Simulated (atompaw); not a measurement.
**Scattering properties, PAW (atompaw) potential for tellurium (Te)**

* Element: tellurium (Te)
* Generator: atompaw 4.2.0.5
* Type: PAW
* Functional: PBE
* Relativity: scalar-relativistic
* Frozen core: [Kr]
* Valence charge: 16
* Reference configuration: 4d10 5s2 5p4
* Partial waves: 5s (bound): rc 2.05 bohr; 5s channel at -0.75 Ry: rc 2.05 bohr; 5p (bound): rc 2.05 bohr; 5p channel at -0.05 Ry: rc 1.75 bohr; 4d (bound): rc 2.05 bohr; 4d channel at 2.1 Ry: rc 2.05 bohr
* Local potential: vpsmatchnc scheme with l = 3 at -0.5 Ry, radius 1.65 bohr
* Core correction: smooth core density matched at 1.35 bohr
* Augmentation charge: sinc compensation charge, radius 1.90 bohr; PAW radius 2.05 bohr; waves and projectors: custom polynom vanderbiltortho

The phase is arctan(r·u′/u) with u = r·R(r), unwrapped; energies in Ry, scanned from -5 to 5 Ry. A pole is an energy at which the radial function vanishes at the test radius. The pseudo phase is shifted by a multiple of π to meet the all-electron one at the reference energy, and phase errors are pseudo minus all-electron; the curves can meet again beyond the range given. Levels narrower than the energy grid can be missing from the lists of poles.

| channel | radius (bohr) | reference energy (Ry) | poles, all-electron | poles, pseudo | unbroken range about the reference energy with phases within 0.05 rad | phase error 1 Ry above the reference energy (rad) |
| --- | --- | --- | --- | --- | --- | --- |
| s | 2.05 | -1.11 | 2.05 | 2.03, 3.85 | below 3.6 | -0.000 |
| p | 2.05 | -0.44 | 3.91 | -4.48, 4.02 | above -4.3 | +0.000 |
| d | 2.05 | -3.06 | -2.87 | -2.87 | the whole range | -0.000 |

Note: ghost states, extra bound levels that the all-electron valence spectrum of the same l lacks: s at -34137.3 eV, p at -61.3 eV. A true bound ghost makes a file unfit for plane-wave use.

Phases in the p channel:

```csv
E (Ry),all-electron,pseudo
-5.00,1.321,4.432
-4.52,1.303,2.578
-4.04,1.281,1.300
-3.56,1.253,1.261
-3.08,1.218,1.222
-2.60,1.170,1.172
-2.12,1.102,1.103
-1.64,0.998,0.999
-1.16,0.822,0.822
-0.68,0.490,0.490
-0.20,-0.096,-0.096
0.28,-0.703,-0.703
0.76,-1.057,-1.057
1.24,-1.246,-1.245
1.72,-1.357,-1.356
2.20,-1.430,-1.428
2.68,-1.482,-1.480
3.16,-1.522,-1.519
3.64,-1.555,-1.550
4.12,-1.583,-1.576
4.60,-1.607,-1.599
```

The atompaw run behind this needed 5.6 s on one thread (processor not recorded).
